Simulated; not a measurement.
# Reading a saddle point

A first-order saddle point of CH₉NSi₂, closed shell, PBE0-D4/def2-TZVP, with one imaginary mode of 1206i cm⁻¹:

```
13
angstrom
Si -0.4831 0.3405 -0.3229
N 0.9244 1.2695 0.5644
C -1.4192 0.3199 1.1988
H 0.0661 1.1396 1.3757
H -0.8457 1.3156 -1.3913
Si 0.5084 -1.5790 -1.2250
H 1.7830 0.7753 0.7863
H 1.1398 2.2215 0.2837
H -2.3470 0.8893 1.2378
H -1.5064 -0.6258 1.7328
H 1.0379 -2.4253 -0.1176
H -0.5012 -2.3684 -1.9798
H 1.6432 -1.2727 -2.1430
```

Program: an electronic-structure code. Basis: def2-TZVPP and def2-QZVPP. Cores are frozen in the correlated methods. Extrapolation: Hartree–Fock as exp(−7.88 √X), correlation as X^−2.97.

Problem. Which contacts change along the imaginary mode, and what lies on either side? (Judge from chemistry; the calculation decides.)

Solution. The calculation gives: The step is CH₉NSi₂ ([CH3][SiH]([NH2])[SiH3]) → CH₆Si₂ ([CH2][SiH][SiH3]) + NH₃ (still joined by a long Si–N bond), with the molecules in contact on both sides. Shortening one way: N2–H4; lengthening the same way: Si1–N2, C3–H4.
```csv
pair,one side (Å),saddle (Å),other side (Å)
N2–H4,3.14,1.19,1.02
Si1–N2,1.73,1.91,2.12
C3–H4,1.09,1.71,3.32
```

Problem. Which side is lower, and how far does the saddle lie above each? (To be estimated.)

Solution. By the calculation: The side with Si1–N2, C3–H4 short is lower by 53.26 kcal/mol; the saddle lies 64.56 kcal/mol above it and 11.30 kcal/mol above the other (CCSD(T) at an estimated basis limit (MP2 extrapolated from triple and quadruple zeta, plus CCSD(T) − MP2 in triple zeta); electronic energies).

No T1 diagnostic of these runs exceeds 0.015.

Labels in which every atom is bracketed show which atoms are joined, not bond orders.

For scale, one of the runs: CCSD(T)/def2-TZVPP, 272 basis functions, launched by `dft run in.yaml --threads 4 --pin off --events-out ev --progress --plain --max-ram 9574MiB`. The run took 2.5 min on 4 CPU threads of an Arm Neoverse V2 (shared host), with 6.8 GiB of host memory at its peak.
